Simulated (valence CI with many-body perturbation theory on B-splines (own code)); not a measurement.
# Hyperfine factors and g values of Lr⁸⁹⁺

Computed by valence CI with perturbative core correlation (CI+MBPT): four valence electrons over a frozen Dirac-Fock core [Ne], radial functions for each j: 11 s, 11 p, 9 d, 7 f, 5 g, 2 h, 1 i, with the one-electron correlation potential Σ1 (screened to all orders), the two-electron term Σ2, the three-electron term Σ3, Breit, model QED; selected single and double excitations, second order for the rest (own B-spline code, finite nucleus).

The last digits are not significant, and no measured levels were compared; by estimate large intervals hold to a few tenths of a per cent, small ones and those within an open d or f shell to about a per cent.

A/g_I is the dipole constant over the nuclear g factor μ/I (μ in nuclear magnetons, uniformly magnetised nucleus), B/Q the quadrupole constant per barn. Both hold the static response of the core; the bare values leave it out. Large factors of s and p1/2 electrons are usually good to 5 to 10 %; those of open d and f shells near neutrality can be off by tens of per cent, and small factors of p3/2, d and f electrons come from cancelling terms and can be off by a factor of two or in sign, in half-filled shells by more. B is blank for J = 1/2, where it vanishes, and for nearly pure S terms. Energies count from the lowest level. Levels with J = 0 are left out.

Levels are named by their leading jj configuration (3d3/2^4 stands for four electrons in 3d with j = 3/2), which in mixed levels can hold well under half, so a name can repeat and another be missing. Letters in brackets count levels of one name in rising energy.

```tsv
Level	E (eV)	g	A/g_I (MHz)	A/g_I bare	B/Q (MHz/b)	B/Q bare
(3s^2 3p1/2 3p3/2) J=1	1865.9	1.476	-2720000	-2670000	781000	773000
(3s^2 3p1/2 3p3/2) J=2	1878.3	1.137	4110000	4060000	1520000	1500000
(3s 3p1/2^2 3p3/2) J=2	2163.5	1.462	9450000	9300000	1490000	1470000
(3s 3p1/2^2 3p3/2) J=1	2195.5	1.023	-6670000	-6550000	631000	626000
(3s^2 3p1/2 3d3/2) J=2	2201.1	0.752	4020000	3980000	346000	351000
(3s^2 3p1/2 3d3/2) J=1	2283.8	0.912	-4740000	-4650000	350000	350000
(3s 3p1/2^2 3d3/2) J=1	2506.5	0.460	-8670000	-8500000	142000	145000
(3s 3p1/2^2 3d3/2) J=2	2518.8	1.082	9400000	9250000	280000	286000
(3s^2 3p1/2 3d5/2) J=2	2604.3	1.266	-2150000	-2110000	231000	233000
(3s^2 3p1/2 3d5/2) J=3	2608.5	1.084	2510000	2480000	260000	263000
(3s 3p1/2^2 3d5/2) J=3	2903.0	1.312	6210000	6120000	252000	255000
(3s 3p1/2^2 3d5/2) J=2	2925.9	1.031	-5920000	-5800000	207000	210000
(3s^2 3p3/2^2) J=2	3758.1	1.303	714000	707000	45000	44500
(3s 3p1/2 3p3/2^2) J=2 [a]	4010.2	1.496	4980000	4900000	120000	119000
(3s 3p1/2 3p3/2^2) J=3	4040.8	1.291	8540000	8400000	80500	80000
(3s 3p1/2 3p3/2^2) J=2 [b]	4069.7	1.103	1590000	1570000	-7050	-6650
(3s 3p1/2 3p3/2^2) J=1 [a]	4075.1	1.220	4340000	4270000	-960000	-952000
(3s 3p1/2 3p3/2^2) J=1 [b]	4099.8	1.306	8770000	8630000	908000	899000
(3s^2 3p3/2 3d3/2) J=3	4126.5	1.055	922000	920000	1760000	1750000
(3s^2 3p3/2 3d3/2) J=1	4146.0	1.130	1130000	1120000	-817000	-812000
(3s^2 3p3/2 3d3/2) J=2	4149.3	1.040	-494000	-471000	-75700	-75000
(3s 3p1/2 3p3/2 3d3/2) J=2 [a]	4329.2	1.073	1930000	1910000	-100000	-99300
(3s 3p1/2 3p3/2 3d3/2) J=1 [a]	4339.4	1.078	2910000	2880000	-703000	-699000
(3s 3p1/2 3p3/2 3d3/2) J=3 [a]	4348.3	1.095	5410000	5330000	664000	661000
(3s 3p1/2 3p3/2 3d3/2) J=4	4375.2	1.114	6750000	6650000	1720000	1710000
(3s 3p1/2 3p3/2 3d3/2) J=2 [b]	4377.3	1.249	5060000	4980000	-76800	-78400
(3s 3p1/2 3p3/2 3d3/2) J=2 [c]	4393.3	0.899	4630000	4570000	-538000	-531000
(3s 3p1/2 3p3/2 3d3/2) J=3 [b]	4409.6	1.108	4330000	4260000	1160000	1150000
(3s 3p1/2 3p3/2 3d3/2) J=1 [b]	4417.9	1.349	1.36e+07	1.34e+07	514000	511000
(3s 3p1/2 3p3/2 3d3/2) J=3 [c]	4420.9	1.039	2220000	2200000	1410000	1410000
(3s 3p1/2 3p3/2 3d3/2) J=1 [c]	4422.9	1.024	1.26e+07	1.24e+07	337000	336000
(3s 3p1/2 3p3/2 3d3/2) J=2 [d]	4430.3	1.229	1470000	1460000	851000	842000
(3s 3p1/2 3p3/2 3d3/2) J=2 [e]	4461.4	0.978	-808000	-779000	114000	117000
(3s^2 3p3/2 3d5/2) J=4	4461.8	1.223	355000	358000	1870000	1860000
```

The calculation behind this took 2.9 min of wall time on one thread of Arm Neoverse V2. The host was shared with other jobs, which can slow a run.
